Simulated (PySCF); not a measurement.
dichloromethane (CH2Cl2), singlet, at a GFN2-xTB geometry.

Here is a job for PySCF.
```python
from pyscf import gto, scf, cc

mol = gto.M(
    atom='''
C    -0.01277935    0.00575548    0.78091376
Cl    0.02591339    1.46008427   -0.22991785
Cl   -0.01872900   -1.46331993   -0.20910236
H    -0.92568470    0.02391950    1.37405321
H     0.88022607   -0.00344613    1.40380793
''',
    basis='aug-cc-pvdz',
    verbose=4,
    max_memory=1800,
)

mf = scf.RHF(mol)
mf.kernel()

mycc = cc.CCSD(mf, frozen=11)
mycc.kernel()
print('E(CCSD) = %.10f' % mycc.e_tot)
```

**Question.** What does this run give for the nuclear repulsion energy, SCF-reference Mulliken (on the basis functions themselves) charges in atom order, SCF-reference dipole moment, number of basis functions, coupled-cluster correlation energy (without the perturbative part)?

**Answer.** 
```
Property                                                                                                                    Result
--------------------------------------------------------------------------------  ------------------------------------------------
nuclear repulsion energy                                                                                               134.6546 Eh
SCF-reference Mulliken (on the basis functions themselves) charges in atom order  C1 -0.28, Cl2 -0.04, Cl3 -0.04, H4 0.18, H5 0.18
SCF-reference dipole moment                                                                                                 1.89 D
number of basis functions                                                                                                       95
coupled-cluster correlation energy (without the perturbative part)                                                      -0.4787 Eh
```

**Question.** Roughly what does it cost on one core?

**Answer.** about 13 core-seconds (a rough figure).
